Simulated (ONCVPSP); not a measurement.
## PBE ONCV dataset for At, fully relativistic all-electron reference.

Input for ONCVPSP 4.0.1:

```
# ATOM AND REFERENCE CONFIGURATION
# atsym  z   nc   nv     iexc    psfile
  At 85.00   10    5        4      upf
#
#   n    l    f
    1    0    2.00
    2    0    2.00
    2    1    6.00
    3    0    2.00
    3    1    6.00
    3    2   10.00
    4    0    2.00
    4    1    6.00
    4    2   10.00
    4    3   14.00
    5    0    2.00
    5    1    6.00
    5    2   10.00
    6    0    2.00
    6    1    5.00
#
# PSEUDOPOTENTIAL AND OPTIMIZATION
# lmax
    2
#
#   l,   rc,      ep,       ncon, nbas, qcut
    0    1.05    0.00    3    6    8.80
    1    1.40    0.00    5    9    8.20
    2    1.75    0.00    4    8    8.00
#
# LOCAL POTENTIAL
# lloc, lpopt,  rc(5),   dvloc0
    4    5    1.00    3.00
#
# VANDERBILT-KLEINMAN-BYLANDER PROJECTORs
# l, nproj, debl
    0    2    2.60
    1    2    2.60
    2    3    3.20
#
# MODEL CORE CHARGE
# icmod, fcfact, rcfact
    3    3.25    1.80
#
# LOG DERIVATIVE ANALYSIS
# epsh1, epsh2, depsh
   -8.00    5.00    0.04
#
# OUTPUT GRID
# rlmax, drl
    6.00    0.01
#
# TEST CONFIGURATIONS
# ncnf
    4
# nvcnf
#   n    l    f
    5
    5    0    2.00
    5    1    6.00
    5    2   10.00
    6    0    2.00
    6    1    4.00
#
    5
    5    0    2.00
    5    1    6.00
    5    2   10.00
    6    0    2.00
    6    1    3.00
#
    5
    5    0    2.00
    5    1    6.00
    5    2   10.00
    6    0    2.00
    6    1    2.00
#
    5
    5    0    2.00
    5    1    6.00
    5    2    9.00
    6    0    2.00
    6    1    5.00
#
```

Command:

```bash
oncvpspr.x < At.dat > At.out
```

Output (shortened: citation, most of the input echo, consistency checks and plot data are left out):

```
ONCVPSP  (Optimized Norm-Conservinng Vanderbilt PSeudopotential)
relativistic version 4.0.1

#   n    l    f        energy (Ha)
    1    0    2.00    -3.5190512D+03
    2    0    2.00    -6.3733123D+02
    2    1    6.00    -5.1719035D+02    -6.1276679D+02
    3    0    2.00    -1.5546750D+02
    3    1    6.00    -1.2282496D+02    -1.4437183D+02
    3    2   10.00    -1.0029304D+02    -1.0482203D+02
    4    0    2.00    -3.6608324D+01
    4    1    6.00    -2.6363964D+01    -3.1744648D+01
    4    2   10.00    -1.7495770D+01    -1.8498715D+01
    4    3   14.00    -7.0090931D+00    -7.2477104D+00
    5    0    2.00    -6.8249729D+00
    5    1    6.00    -3.9942651D+00    -5.0896542D+00
    5    2   10.00    -1.3886953D+00    -1.5324458D+00
    6    0    2.00    -7.0694172D-01
    6    1    5.00    -2.1647346D-01    -3.2533481D-01

Reference configufation results
  iterations    25
  all-electron total energy (Ha)   -2.29276383D+04

Begin loop to  construct optimized pseudo wave functions
and semi-local pseudopoentials for all angular momenta

Calculating optimized projector #   1

 for l=   0

    Fraction of norm inside rc  0.855846
    Optimizing pswf for qcut=   8.79 a_B^-1,  ecut=  38.60 Ha
    Residual kinetic energy error=  1.21D-03 Ha

    Energy error per electron        Cutoff
         Ha          eV             Ha
         0.01000     0.27211       31.65
         0.00100     0.02721       40.08
         0.00010     0.00272      119.18

Calculating optimized projector #   2

 for l=   0

    Fraction of norm inside rc  0.066180
    Optimizing pswf for qcut=   8.79 a_B^-1,  ecut=  38.60 Ha
    Residual kinetic energy error=  9.63D-04 Ha

    Energy error per electron        Cutoff
         Ha          eV             Ha
         0.01000     0.27211       30.31
         0.00100     0.02721       38.56
         0.00010     0.00272       86.64
         0.00001     0.00027      113.53

Calculating optimized projector #   1

 for l=   1

    Fraction of norm inside rc  0.931502
    Optimizing pswf for qcut=   8.20 a_B^-1,  ecut=  33.66 Ha
    Residual kinetic energy error=  5.92D-04 Ha

    Energy error per electron        Cutoff
         Ha          eV             Ha
         0.01000     0.27211       15.40
         0.00100     0.02721       30.99
         0.00010     0.00272      115.46
         0.00001     0.00027      138.49

Calculating optimized projector #   2

 for l=   1

    Fraction of norm inside rc  0.052869
    Optimizing pswf for qcut=   8.20 a_B^-1,  ecut=  33.66 Ha
    Residual kinetic energy error=  2.48D-04 Ha

    Energy error per electron        Cutoff
         Ha          eV             Ha
         0.01000     0.27211       12.96
         0.00100     0.02721       26.65
         0.00010     0.00272       46.81
         0.00001     0.00027      131.07

Calculating optimized projector #   1

 for l=   1

    Fraction of norm inside rc  0.966237
    Optimizing pswf for qcut=   8.20 a_B^-1,  ecut=  33.66 Ha
    Residual kinetic energy error=  1.79D-04 Ha

    Energy error per electron        Cutoff
         Ha          eV             Ha
         0.01000     0.27211       19.18
         0.00100     0.02721       23.19
         0.00010     0.00272       71.10
         0.00001     0.00027      133.03

Calculating optimized projector #   2

 for l=   1

    Fraction of norm inside rc  0.089410
    Optimizing pswf for qcut=   8.20 a_B^-1,  ecut=  33.66 Ha
    Residual kinetic energy error=  2.15D-04 Ha

    Energy error per electron        Cutoff
         Ha          eV             Ha
         0.01000     0.27211       16.75
         0.00100     0.02721       21.36
         0.00010     0.00272       51.77
         0.00001     0.00027      146.28

   Wellstate for l =  2  n =  7 kap= -3
     eigenvalue =   1.8113
     asymptotic potential =   2.3113
     half-point radius =  3.7116

   Wellstate for l =  2  n =  8 kap= -3
     eigenvalue =   5.0113
     asymptotic potential =   5.5113
     half-point radius =  3.1765

Calculating optimized projector #   1

 for l=   2

    Fraction of norm inside rc  0.915337
    Optimizing pswf for qcut=   8.01 a_B^-1,  ecut=  32.08 Ha
    Residual kinetic energy error=  1.71D-05 Ha

    Energy error per electron        Cutoff
         Ha          eV             Ha
         0.01000     0.27211       21.63
         0.00100     0.02721       25.94
         0.00010     0.00272       29.52
         0.00001     0.00027       37.99

Calculating optimized projector #   2

 for l=   2

    Fraction of norm inside rc  0.105639
    Optimizing pswf for qcut=   8.01 a_B^-1,  ecut=  32.08 Ha
    Residual kinetic energy error=  2.26D-05 Ha

    Energy error per electron        Cutoff
         Ha          eV             Ha
         0.01000     0.27211       20.30
         0.00100     0.02721       25.55
         0.00010     0.00272       29.67
         0.00001     0.00027       36.06

Calculating optimized projector #   3

 for l=   2

    Fraction of norm inside rc  0.128299
    Optimizing pswf for qcut=   8.01 a_B^-1,  ecut=  32.08 Ha
    Residual kinetic energy error=  1.26D-04 Ha

    Energy error per electron        Cutoff
         Ha          eV             Ha
         0.01000     0.27211       23.71
         0.00100     0.02721       28.64
         0.00010     0.00272       32.51
         0.00001     0.00027       45.86

   Wellstate for l =  2  n =  7 kap=  2
     eigenvalue =   1.6676

   Wellstate for l =  2  n =  8 kap=  2
     eigenvalue =   4.9877

Calculating optimized projector #   1

 for l=   2

    Fraction of norm inside rc  0.930183
    Optimizing pswf for qcut=   8.01 a_B^-1,  ecut=  32.08 Ha
    Residual kinetic energy error=  2.46D-05 Ha

    Energy error per electron        Cutoff
         Ha          eV             Ha
         0.01000     0.27211       22.19
         0.00100     0.02721       26.45
         0.00010     0.00272       30.01
         0.00001     0.00027       47.86

Calculating optimized projector #   2

 for l=   2

    Fraction of norm inside rc  0.112778
    Optimizing pswf for qcut=   8.01 a_B^-1,  ecut=  32.08 Ha
    Residual kinetic energy error=  3.72D-05 Ha

    Energy error per electron        Cutoff
         Ha          eV             Ha
         0.01000     0.27211       21.09
         0.00100     0.02721       26.24
         0.00010     0.00272       30.40
         0.00001     0.00027       42.83

Calculating optimized projector #   3

 for l=   2

    Fraction of norm inside rc  0.132295
    Optimizing pswf for qcut=   8.01 a_B^-1,  ecut=  32.08 Ha
    Residual kinetic energy error=  2.17D-04 Ha

    Energy error per electron        Cutoff
         Ha          eV             Ha
         0.01000     0.27211       24.61
         0.00100     0.02721       29.37
         0.00010     0.00272       33.94
         0.00001     0.00027       49.66

Construct Vanderbilt / Kleinmman-Bylander projectors

B matrix Hermiticity error, ll=  0  kap= -1
   1   2    2.0977D-03

  Orthonormal projector coefficients  2.3059E+01  3.0463E+00

B matrix Hermiticity error, ll=  1  kap= -2
   1   2    7.3556D-04

  Orthonormal projector coefficients  1.3283E+01  2.4845E+00

B matrix Hermiticity error, ll=  1  kap=  1
   1   2    1.1641D-03

  Orthonormal projector coefficients  1.1157E+01  1.9727E+00

B matrix Hermiticity error, ll=  2  kap= -3
   1   2   -5.1996D-04
   1   3    9.6411D-04
   2   3    2.9296D-04

  Orthonormal projector coefficients  1.2622E+01  2.8594E+00 -7.3881E-01

B matrix Hermiticity error, ll=  2  kap=  2
   1   2   -5.5736D-04
   1   3    1.0307D-03
   2   3    3.0379D-04

  Orthonormal projector coefficients -5.1175E+01  4.5983E+00 -7.1072E-01

 Orthonormal scalar projector coefficients, l =  1
  1.2519E+01  2.3406E+00  2.6223E-02  2.8075E-03

 Orthonormal spin-orbit projector coefficients, l =  1
  2.0598E+00 -5.8161E-01  3.0440E-01 -2.3661E-02

 Orthonormal scalar projector coefficients, l =  2
 -1.5035E+01  5.4403E+00 -6.2050E-01  1.4817E-01 -2.3307E-03  4.8152E-05

 Orthonormal spin-orbit projector coefficients, l =  2
  2.4507E+01  2.0233E-01  1.0027E-01  2.7419E-02 -2.4362E-02 -7.5298E-04

Model core correction analysis
  based on d2Exc/dn_idn_j

d2excae - all-electron derivatives

   -2.658852D-02   -2.251408D-02   -1.439252D-02   -2.469045D-03
   -1.408789D-03
   -2.251412D-02   -2.124807D-02   -1.608176D-02   -3.003284D-03
   -1.429677D-03
   -1.439256D-02   -1.608178D-02   -1.619827D-02   -6.489497D-03
   -2.874986D-03
   -2.469046D-03   -3.003257D-03   -6.489412D-03   -1.654734D-02
   -1.227392D-02
   -1.408799D-03   -1.429676D-03   -2.874962D-03   -1.227392D-02
   -1.367744D-02

d2excps - pseudofunction derivatives with no core correction

   -4.563200D-02   -3.807684D-02   -2.244904D-02   -4.660133D-03
   -2.583758D-03
   -3.807733D-02   -3.376217D-02   -2.352554D-02   -5.185333D-03
   -2.405661D-03
   -2.244942D-02   -2.352563D-02   -2.344729D-02   -8.951800D-03
   -3.825148D-03
   -4.660255D-03   -5.185297D-03   -8.951563D-03   -2.221783D-02
   -1.651479D-02
   -2.583858D-03   -2.405681D-03   -3.825051D-03   -1.651460D-02
   -1.876724D-02

rms 2nd derivative error    7.559392E-03

rmatch, rhocmatch    0.6647   38.7949

Teter function model core charge with specified parameters

d2excps - pseudofunction derivatives with core correction

   -2.601898D-02   -2.260940D-02   -1.501705D-02   -2.711855D-03
   -1.433582D-03
   -2.260943D-02   -2.114989D-02   -1.669183D-02   -3.727037D-03
   -1.580270D-03
   -1.501706D-02   -1.669181D-02   -1.837069D-02   -8.284356D-03
   -3.528652D-03
   -2.711829D-03   -3.726965D-03   -8.284179D-03   -2.156041D-02
   -1.624854D-02
   -1.433583D-03   -1.580253D-03   -3.528566D-03   -1.624828D-02
   -1.863001D-02

rms 2nd derivative error    1.963233E-03

Pseudoatom total energy -265.502650

Diagnostic tests using Vanderbilt-Kleinman-Bylander pseudopotentials
  relativistic with J = L +/- 1/2 projectors

   l  kap   rcore       rmatch      e in        delta e    norm test   slope test

   0  -1   1.0535814   1.0855704  -6.8249729   0.0001666   1.0003981   1.0004500
   0  -1   1.0535814   1.0855704  -0.7069417   0.0000542   1.0001729   1.0001671

   1  -2   1.4040131   1.4466420  -3.9942651   0.0000000   1.0002940   1.0003023
   1   1   1.4040131   1.4466420  -5.0896542   0.0000140   1.0003555   1.0003359
   1  -2   1.4040131   1.4466420  -0.2164735   0.0000112   1.0000840   1.0000656
   1   1   1.4040131   1.4466420  -0.3253348   0.0000358   1.0001040   1.0000847

   2  -3   1.7518481   1.8050380  -1.3886953  -0.0000123   1.0002218   1.0002386
   2   2   1.7518481   1.8050380  -1.5324458   0.0000519   1.0003660   1.0003883
   2  -3   1.7518481   1.8050380   1.8113047   0.0000973   1.0003072   1.0003072
   2   2   1.7518481   1.8050380   1.7876800   0.0003329   1.0001356   1.0001356
   2  -3   1.7518481   1.8050380   5.0113047   0.0000575   1.0005606   1.0005606
   2   2   1.7518481   1.8050380   4.9823904   0.0003016   1.0008190   1.0008190

Diagnostic tests using Vanderbilt-Kleinman-Bylander pseudopotentials
  relativistic with scalar and spin-orbit non-local projectors

   l  kap   rcore       rmatch      e in        delta e    norm test   slope test

   0  -1   1.0535814   1.0855704  -6.8249729   0.0001666   1.0003981   1.0004500
   0  -1   1.0535814   1.0855704  -0.7069417   0.0000542   1.0001729   1.0001671

   1  -2   1.4040131   1.4466420  -3.9942651  -0.0004458   1.0002852   1.0002072
   1   1   1.4040131   1.4466420  -5.0896542  -0.0003547   1.0003102   1.0002394
   1  -2   1.4040131   1.4466420  -0.2164735   0.0000109   1.0000814   1.0000650
   1   1   1.4040131   1.4466420  -0.3253348   0.0000301   1.0000928   1.0000966

   2  -3   1.7518481   1.8050380  -1.3886953   0.0003640   1.0003321   1.0005208
   2   2   1.7518481   1.8050380  -1.5324458  -0.0000455   1.0002233   1.0002059
   2  -3   1.7518481   1.8050380   1.8113047   0.0004024   1.0002232   1.0002232
   2   2   1.7518481   1.8050380   1.7876800  -0.0000888   1.0001874   1.0001874
   2  -3   1.7518481   1.8050380   5.0113047   0.0006550   1.0005551   1.0005551
   2   2   1.7518481   1.8050380   4.9823904  -0.0000426   1.0007543   1.0007543

Ghost test for J = L + 1/2

 Testing for bound ghosts
   n   l    E NL Schr. Eq   E Basis Diag.   E Cutoff

   1   0       -6.824806       -6.824900    115.19
   2   0       -0.706888       -0.577935    115.19

   2   1       -3.994265       -3.994264    201.91
   3   1       -0.216462       -0.130086    201.91

   3   2       -1.388708       -1.388701    145.07

 Testing for highly-localized positive-energy ghosts
       l    <radius>/rc     E Basis Diag.   E Cutoff

       0        0.558231       10.087921    115.19  WARNING - GHOST(+)

Ghost test for J = L - 1/2

 Testing for bound ghosts
   n   l    E NL Schr. Eq   E Basis Diag.   E Cutoff

   1   0       -6.824806       -6.824900    115.19
   2   0       -0.706888       -0.577935    115.19

   2   1       -5.089640       -5.089639    201.91
   3   1       -0.325299       -0.277720    201.91

       2                      -29.183587    145.07  WARNING - GHOST(-)
   3   2       -1.532394       -1.532389    145.07

 Testing for highly-localized positive-energy ghosts
       l    <radius>/rc     E Basis Diag.   E Cutoff

       0        0.558231       10.087921    115.19  WARNING - GHOST(+)

Test configuration 0

   n   l kap    f        eae           eps        diff
   1   0  -1  2.0000-3519.05121275
   2   0  -1  2.0000 -637.33122823
   2   1  -2  4.0000 -517.19035375
   2   1   1  2.0000 -612.76679371
   3   0  -1  2.0000 -155.46750179
   3   1  -2  4.0000 -122.82495921
   3   1   1  2.0000 -144.37182701
   3   2  -3  6.0000 -100.29304121
   3   2   2  4.0000 -104.82203475
   4   0  -1  2.0000  -36.60832367
   4   1  -2  4.0000  -26.36396444
   4   1   1  2.0000  -31.74464800
   4   2  -3  6.0000  -17.49577002
   4   2   2  4.0000  -18.49871518
   4   3  -4  8.0000   -7.00909311
   4   3   3  6.0000   -7.24771038
   5   0  -1  2.0000   -6.82497290   -6.82480632    1.67E-04
   5   1  -2  4.0000   -3.99426510   -3.99426510    0.00E+00
   5   1   1  2.0000   -5.08965420   -5.08964018    1.40E-05
   5   2  -3  6.0000   -1.38869534   -1.38870768   -1.23E-05
   5   2   2  4.0000   -1.53244576   -1.53239385    5.19E-05
   6   0  -1  2.0000   -0.70694172   -0.70688756    5.42E-05
   6   1  -2  3.3333   -0.21647346   -0.21646223    1.12E-05
   6   1   1  1.6667   -0.32533481   -0.32529897    3.58E-05

    Total energies and differences
      AE_ref= -2.29276383E+04  AE_tst= -2.29276383E+04  dif=  0.00E+00
      PS_ref= -2.65502650E+02  PS_tst= -2.65502650E+02  dif= -5.68E-13
      PSP excitation error=  5.68E-13

Test configuration 1

   n   l kap    f        eae           eps        diff
   1   0  -1  2.0000-3519.38626789
   2   0  -1  2.0000 -637.66502320
   2   1  -2  4.0000 -517.52419014
   2   1   1  2.0000 -613.10080166
   3   0  -1  2.0000 -155.80081126
   3   1  -2  4.0000 -123.15825887
   3   1   1  2.0000 -144.70517732
   3   2  -3  6.0000 -100.62632774
   3   2   2  4.0000 -105.15533638
   4   0  -1  2.0000  -36.94129808
   4   1  -2  4.0000  -26.69687714
   4   1   1  2.0000  -32.07762355
   4   2  -3  6.0000  -17.82863226
   4   2   2  4.0000  -18.83160067
   4   3  -4  8.0000   -7.34189569
   4   3   3  6.0000   -7.58052548
   5   0  -1  2.0000   -7.15680681   -7.15691687   -1.10E-04
   5   1  -2  4.0000   -4.32576920   -4.32587843   -1.09E-04
   5   1   1  2.0000   -5.42138643   -5.42163422   -2.48E-04
   5   2  -3  6.0000   -1.71859665   -1.71850018    9.65E-05
   5   2   2  4.0000   -1.86269992   -1.86254627    1.54E-04
   6   0  -1  2.0000   -1.01896609   -1.01893438    3.17E-05
   6   1  -2  2.6667   -0.49832733   -0.49832658    7.50E-07
   6   1   1  1.3333   -0.62176171   -0.62174555    1.62E-05

    Total energies and differences
      AE_ref= -2.29276383E+04  AE_tst= -2.29272451E+04  dif=  3.93E-01
      PS_ref= -2.65502650E+02  PS_tst= -2.65109510E+02  dif=  3.93E-01
      PSP excitation error=  1.76E-05

Test configuration 2

   n   l kap    f        eae           eps        diff
   1   0  -1  2.0000-3519.76703606
   2   0  -1  2.0000 -638.04362224
   2   1  -2  4.0000 -517.90286312
   2   1   1  2.0000 -613.47977362
   3   0  -1  2.0000 -156.17850493
   3   1  -2  4.0000 -123.53593287
   3   1   1  2.0000 -145.08294710
   3   2  -3  6.0000 -101.00399118
   3   2   2  4.0000 -105.53302893
   4   0  -1  2.0000  -37.31832532
   4   1  -2  4.0000  -27.07378004
   4   1   1  2.0000  -32.45465283
   4   2  -3  6.0000  -18.20544104
   4   2   2  4.0000  -19.20845553
   4   3  -4  8.0000   -7.71859107
   4   3   3  6.0000   -7.95724579
   5   0  -1  2.0000   -7.53156352   -7.53221032   -6.47E-04
   5   1  -2  4.0000   -4.69978517   -4.70014313   -3.58E-04
   5   1   1  2.0000   -5.79590955   -5.79667355   -7.64E-04
   5   2  -3  6.0000   -2.08969271   -2.08945285    2.40E-04
   5   2   2  4.0000   -2.23440294   -2.23411480    2.88E-04
   6   0  -1  2.0000   -1.36389614   -1.36395815   -6.20E-05
   6   1  -2  2.0000   -0.81030894   -0.81037009   -6.12E-05
   6   1   1  1.0000   -0.94914007   -0.94920993   -6.99E-05

    Total energies and differences
      AE_ref= -2.29276383E+04  AE_tst= -2.29265493E+04  dif=  1.09E+00
      PS_ref= -2.65502650E+02  PS_tst= -2.64413636E+02  dif=  1.09E+00
      PSP excitation error= -6.86E-06

Test configuration 3

   n   l kap    f        eae           eps        diff
   1   0  -1  2.0000-3520.18578321
   2   0  -1  2.0000 -638.45917553
   2   1  -2  4.0000 -518.31852480
   2   1   1  2.0000 -613.89587700
   3   0  -1  2.0000 -156.59267233
   3   1  -2  4.0000 -123.95006837
   3   1   1  2.0000 -145.49723057
   3   2  -3  6.0000 -101.41812150
   3   2   2  4.0000 -105.94720458
   4   0  -1  2.0000  -37.73144066
   4   1  -2  4.0000  -27.48669772
   4   1   1  2.0000  -32.86777087
   4   2  -3  6.0000  -18.61821466
   4   2   2  4.0000  -19.62130165
   4   3  -4  8.0000   -8.13119029
   4   3   3  6.0000   -8.36988424
   5   0  -1  2.0000   -7.94110691   -7.94261856   -1.51E-03
   5   1  -2  4.0000   -5.10807951   -5.10887998   -8.00E-04
   5   1   1  2.0000   -6.20505572   -6.20665839   -1.60E-03
   5   2  -3  6.0000   -2.49357593   -2.49319491    3.81E-04
   5   2   2  4.0000   -2.63916696   -2.63874723    4.20E-04
   6   0  -1  2.0000   -1.73373912   -1.73403266   -2.94E-04
   6   1  -2  1.3333   -1.14539815   -1.14562750   -2.29E-04
   6   1   1  0.6667   -1.30029406   -1.30057999   -2.86E-04

    Total energies and differences
      AE_ref= -2.29276383E+04  AE_tst= -2.29255242E+04  dif=  2.11E+00
      PS_ref= -2.65502650E+02  PS_tst= -2.63388422E+02  dif=  2.11E+00
      PSP excitation error= -1.50E-04

Test configuration 4

   n   l kap    f        eae           eps        diff
   1   0  -1  2.0000-3519.63934151
   2   0  -1  2.0000 -637.92914552
   2   1  -2  4.0000 -517.78827660
   2   1   1  2.0000 -613.36397240
   3   0  -1  2.0000 -156.05901356
   3   1  -2  4.0000 -123.41613338
   3   1   1  2.0000 -144.96372606
   3   2  -3  6.0000 -100.88586887
   3   2   2  4.0000 -105.41518005
   4   0  -1  2.0000  -37.19303603
   4   1  -2  4.0000  -26.94766655
   4   1   1  2.0000  -32.32937733
   4   2  -3  6.0000  -18.07925069
   4   2   2  4.0000  -19.08254679
   4   3  -4  8.0000   -7.59150690
   4   3   3  6.0000   -7.83036065
   5   0  -1  2.0000   -7.38290943   -7.38060713    2.30E-03
   5   1  -2  4.0000   -4.53280852   -4.53356618   -7.58E-04
   5   1   1  2.0000   -5.64100563   -5.64001375    9.92E-04
   5   2  -3  5.4000   -1.89287961   -1.89363220   -7.53E-04
   5   2   2  3.6000   -2.04244695   -2.04257298   -1.26E-04
   6   0  -1  2.0000   -1.09766005   -1.09734641    3.14E-04
   6   1  -2  3.3333   -0.54171332   -0.54158512    1.28E-04
   6   1   1  1.6667   -0.67916867   -0.67888122    2.87E-04

    Total energies and differences
      AE_ref= -2.29276383E+04  AE_tst= -2.29259441E+04  dif=  1.69E+00
      PS_ref= -2.65502650E+02  PS_tst= -2.63808206E+02  dif=  1.69E+00
      PSP excitation error= -2.50E-04
```

Note: ghosts flagged at negative energy: d3/2 at -794.1 eV; GHOST(+) flagged for s at 274.5 eV. A true bound ghost makes a file unfit for plane-wave use.

The run took about 10 s on one core of a shared server CPU.
